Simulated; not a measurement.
Reactions of BClH4OSSi, SMILES `BO[SiH](S)Cl`.

Calculated with an electronic-structure code (gas phase, PBE0-D4/def2-TZVP geometries, no zero-point term in ΔE). CBS: MP2 limit from def2 TZ/QZ plus the TZ coupled-cluster correction, frozen cores. This one scheme is used for every species. DFT in def2-TZVPP. B3LYP here is the variant with VWN-RPA as its local correlation; programs differ in this. For Ga, Ge outer-core shells are correlated without core-valence functions, which leaves a few kJ/mol of doubt a bond. Scalar relativity is left out up to krypton. One conformer a species, not always the lowest.

```json
{"reaction": "`BO[SiH](S)Cl` + H₂ → `S[SiH2]Cl` + `BO`", "B3LYP-D4 (eV)": "0.79", "MP2/CBS(def2) (eV)": "0.86", "PBE0-D4 (eV)": "0.69"}
{"reaction": "`BO[SiH](S)Cl` + `[OH][GeH3]` → `O[SiH](S)Cl` + `B[O][GeH3]`", "B3LYP-D4 (eV)": "-0.15", "MP2/CBS(def2) (eV)": "-0.16", "PBE0-D4 (eV)": "-0.17"}
{"reaction": "`BO[SiH](S)Cl` → `OB(S)[SiH2]Cl`", "B3LYP-D4 (eV)": "1.04", "MP2/CBS(def2) (eV)": "1.15", "PBE0-D4 (eV)": "0.88"}
{"reaction": "`BO[SiH](S)Cl` + H₂ → `BO[SiH2]S` + HCl", "B3LYP-D4 (eV)": "0.86", "MP2/CBS(def2) (eV)": "0.97", "PBE0-D4 (eV)": "0.86"}
{"reaction": "`BO[SiH](S)Cl` + `CN1C[SiH2]1` → `BN1C[SiH2]1` + `CO[SiH](S)Cl`", "B3LYP-D4 (eV)": "0.15", "MP2/CBS(def2) (eV)": "0.21", "PBE0-D4 (eV)": "0.15"}
{"reaction": "`BO[SiH](S)Cl` + `C#[C][GaH][Cl]` → `BO[SiH2]S` + `C#[C][Ga]([Cl])[Cl]`", "B3LYP-D4 (eV)": "-0.09", "MP2/CBS(def2) (eV)": "-0.08", "PBE0-D4 (eV)": "-0.09"}
{"reaction": "`BO[SiH](S)Cl` + `CC(N)F` → `BNC(C)F` + `O[SiH](S)Cl`", "B3LYP-D4 (eV)": "-0.07", "MP2/CBS(def2) (eV)": "-0.10", "PBE0-D4 (eV)": "-0.13"}
{"reaction": "`BO[SiH](S)Cl` + `[F][ZnH]` → `[BH2][Zn][F]` + `O[SiH](S)Cl`", "B3LYP-D4 (eV)": "1.55", "MP2/CBS(def2) (eV)": "1.50", "PBE0-D4 (eV)": "1.46"}
{"reaction": "`BO[SiH](S)Cl` + `N=C(N)F` → `BNC(=N)F` + `O[SiH](S)Cl`", "B3LYP-D4 (eV)": "0.11", "MP2/CBS(def2) (eV)": "0.07", "PBE0-D4 (eV)": "0.07"}
{"reaction": "`BO[SiH](S)Cl` + `CB(C)[SiH3]` → `BO[SiH]([SiH3])Cl` + `CB(C)S`", "B3LYP-D4 (eV)": "-0.49", "MP2/CBS(def2) (eV)": "-0.47", "PBE0-D4 (eV)": "-0.50"}
```

Problem. Give the CCSD(T)/CBS values in the same order. (Best estimate.)

Solution. Computed: 0.79, -0.16, 1.07, 0.86, 0.19, -0.10, -0.09, 1.48, 0.06, -0.48 eV.

Largest T1 diagnostic: 0.018, for `[F][ZnH]`.

Wall times of runs on species here (2 to 13 atoms): PBE0-D4/def2-TZVPP single point (24 runs), 0.05 to 6.5 s each on 2 to 4 threads; B3LYP-D4/def2-TZVPP single point (24 runs), 0.1 to 13 s each on 2 to 4 threads; CCSD(T)/def2-TZVPP single point (22 runs), 0.1 s to 3.6 min each on 2 to 4 threads, plus one NVIDIA H100 GPU for one of the runs; PBE0-D4/def2-TZVP vibrational analysis (21 runs), 0.15 s to 2.8 min each on 2 to 4 threads, plus one NVIDIA H100 GPU for one of the runs. They ran on various AMD EPYC, Arm Neoverse and Intel Xeon processors (where recorded). Some hosts and some GPUs were shared with other jobs. The program was a development build.
